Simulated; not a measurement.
One composition, many first guesses: FH5OSi2. Multiplicity 1 throughout.

A. F[SiH2]O[SiH3]
B. O[SiH2][SiH2]F
C. O[Si@@H](F)[SiH3]

### Question
Pick the start whose final structure lies lowest (PBE0/def2-TZVP, restricted).

### Answer
A (final structure: same bonds; C1).

```tsv
	first stationary point	final structure	point group	ΔE (kcal/mol)
A	minimum	same bonds	C1	0.0
B	minimum	same bonds	C1	31.8
C	minimum	same bonds	C1	23.7
```

ΔE is the electronic energy of the final structure above the lowest one found. Bonds are judged by distance (1.2 times the sum of covalent radii, 1.32 for bridging hydrogen, 1.5 where pieces are held stiffly; atoms across a flat four-ring of two O, N, S or halogen bridges, and doubly bridged s-block atoms, are not joined). These are local relaxations, not a global search. Each isomer stands in the conformation that its start led to.
